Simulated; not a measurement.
Species: Db. Configuration: [Rn] 5f14 6d3 7s2. Calculated with a radial shooting solver on a logarithmic mesh with Libxc functionals: non-relativistic Kohn-Sham, PBE, spin-polarised, spherical densities, point nucleus; open shells are filled with parallel spins first (spin-orbit coupling, left out, can overturn this in heavy ions); relativity is left out, which matters for an element this heavy.

Local quantities along the radius. ELF = 1/(1 + alpha^2) is the electron localisation function; alpha = (tau - tau_W)/tau_unif compares the Pauli kinetic energy density with that of the uniform gas (summed over spins).

r (bohr)	ELF	alpha
0.001485	0.999	0.03148
0.001757	0.999	0.03400
0.002062	0.999	0.03708
0.002419	0.998	0.04104
0.002839	0.998	0.04625
0.003359	0.997	0.05362
0.003941	0.996	0.06329
0.004625	0.994	0.07686
0.005471	0.991	0.09764
0.006421	0.984	0.1274
0.007535	0.971	0.1731
0.008913	0.941	0.2501
0.01046	0.880	0.3694
0.01227	0.762	0.5587
0.01452	0.579	0.8519
0.01704	0.419	1.178
0.02	0.341	1.391
0.02365	0.365	1.319
0.02776	0.475	1.051
0.03257	0.610	0.8001
0.03853	0.694	0.6647
0.04522	0.687	0.6749
0.05307	0.592	0.8306
0.06277	0.448	1.110
0.07367	0.392	1.245
0.08645	0.470	1.062
0.1014	0.605	0.8081
0.12	0.658	0.7217
0.1408	0.557	0.8916
0.1653	0.388	1.257
0.1955	0.390	1.251
0.2294	0.577	0.8564
0.2692	0.707	0.6431
0.3185	0.655	0.7254
0.3737	0.383	1.270
0.4386	0.246	1.752
0.5188	0.493	1.015
0.6088	0.694	0.6637
0.7145	0.671	0.6998
0.8452	0.512	0.9759
0.9918	0.381	1.274
1.164	0.400	1.224
1.377	0.526	0.9494
1.616	0.584	0.8440
1.896	0.505	0.9904
2.243	0.330	1.425
2.632	0.231	1.824
3.089	0.263	1.673
3.625	0.407	1.207
4.288	0.579	0.8533
5.032	0.677	0.6912
5.905	0.708	0.6419
6.985	0.685	0.6778
8.197	0.605	0.8080
9.619	0.449	1.108
11.38	0.228	1.841
13.35	0.072	3.585

On this mesh the ELF has minima near r = 0.020, 0.074, 0.17, 0.44, 0.99, 2.6 bohr, which separate the shells, and maxima near 0.039 (0.69), 0.12 (0.66), 0.27 (0.71), 0.61 (0.69), 1.6 (0.58), 5.9 (0.71).

Self-consistent cycle (total energy in hartree, residual of the potential): 1: -35129.48676, 5e+00; 2: -35130.25026, 4e+00; 3: -35130.59778, 2e-01; 4: -35130.61451, 6e-02; 5: -35130.61480, 2e-02; 6: -35130.61494, 1e-02; 7: -35130.61497, 4e-03; 8: -35130.61498, 3e-04; 9: -35130.61498, 5e-06; 10: -35130.61498, 3e-06; 11: -35130.61498, 5e-07; 12: -35130.61498, 9e-08; 13: -35130.61498, 3e-08; 14: -35130.61498, 8e-10.

Time and hardware: the run behind this took 0.28 s on one thread of Arm Neoverse V2. The host was shared with other jobs, which can slow a run.
